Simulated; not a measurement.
Po+, 83 electrons, occupied as [Xe] 4f14 5d10 6p(up 1.5, down 1.5) 6s(up 1, down 1) (fractional occupations, a model configuration). Calculated with a radial shooting solver on a logarithmic mesh with Libxc functionals: scalar-relativistic Kohn-Sham, PBE, spin-polarised, spherical densities, finite nucleus; Fermi nuclear charge, rms radius 5.5628 fm.

Normalised radial functions P(r) = r R(r), r in bohr:

```
   r/bohr * 5p, o 6s, + 6p (the largest magnitude, 1.1, reaches the edge; | marks zero, & curves that meet)
 0.002738                             & o
  0.00432                             +*o
 0.006815                             |+&
  0.01075                             |+o*
  0.01697                             o +   *
  0.02677                           o |  +    *
  0.04223                          o  | +    *
  0.06663                            o&
   0.1043                   *      +  |   o
   0.1645                      *    + |  o
   0.2596                       o     |   +        *
   0.4096                            o| +      *
   0.6462      *              +       |          o
     1.02  *                       &  |
    1.609         o          *        |            +
    2.538              o             *|                +
    4.005                         o   *       +
    6.318                             & +
```

5p: eigenvalue -114.78 eV, 3 radial nodes at r = 0.0672, 0.193, 0.467 bohr, <r> = 0.921 bohr, 90 % of the charge inside 1.32 bohr. 6s: eigenvalue -24.961 eV, 5 radial nodes at r = 0.0180, 0.0727, 0.187, 0.419, 0.956 bohr, <r> = 2.02 bohr, 90 % of the charge inside 2.92 bohr. 6p: eigenvalue -12.973 eV, 4 radial nodes at r = 0.0671, 0.192, 0.454, 1.10 bohr, <r> = 2.62 bohr, 90 % of the charge inside 3.87 bohr.

Cost: the calculation behind this took 0.38 s of wall time on one thread (processor not recorded).
